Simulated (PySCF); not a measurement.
Geometry (Å), atoms numbered from 1 in this order:
```xyz
13

W     0.004   -0.004   -0.044
C    -0.021   -0.016    1.978
S    -0.047   -0.025    3.527
C     0.023    0.011   -2.149
O     0.032    0.021   -3.290
C     2.079   -0.001    0.004
O     3.220    0.000    0.053
C    -2.071   -0.009   -0.042
O    -3.212   -0.013   -0.022
C     0.001    2.071   -0.005
O    -0.002    3.212    0.038
C     0.010   -2.079   -0.029
O     0.014   -3.220    0.002
```

PySCF calculation with PBE0-D3(BJ)/def2-SVP geometry and KT2/pcSseg-1 (def2-TZVP on W) with gauge-including orbitals; isolated molecule, a single conformation, scalar relativity only through the core potential, fast rotation and ring inversion assumed for equivalent nuclei.

References, each an isolated molecule treated in the same way: TMS for 13C (σ = 183.22 ppm); CS2 for 33S (σ = 518.69 ppm); 17O (σ = 330.66 ppm) against H2O.

| atoms | nucleus | count | δ (ppm) |
| --- | --- | --- | --- |
| C2 | 13C | 1 | ? |
| S3 | 33S | 1 | 312 |
| O7/O9/O11/O13 | 17O | 4 | 395.1 |
| C4 | 13C | 1 | 188.0 |
| O5 | 17O | 1 | ? |
| C6/C8/C10/C12 | 13C | 4 | 189.5 |

Task: Estimate the values marked ?.

Result: 
- C2: 287.1 ppm, carbon bonded to S, W
- O5: 401.0 ppm, oxygen bonded to C

W is described by an effective core potential, so it has no shielding of its own here; spin–orbit effects on the atoms bonded to it, which can be large, are absent, and the values of these neighbours are rough. Shifts are as computed, not scaled to solution data. Of 1211 compounds with measured shifts, 218 miss one by over three times the rms of a fit or turn the order of signals round; such compounds aren't used in these exercises. Unscaled 17O shifts of doubly bonded oxygen tend to come out too high, by tens of ppm or more. Experimental scales use liquid or dissolved standards, which lie at an offset from isolated H2O (liquid H2O: subtract about 36 ppm).

Run time: the KT2/pcSseg-1 W:def2-TZVP NMR shielding run behind this (13 atoms in its input) took 3 min on one thread of AMD EPYC, with a peak memory of 1.5 GiB. The host was shared with other jobs, which can slow a run.
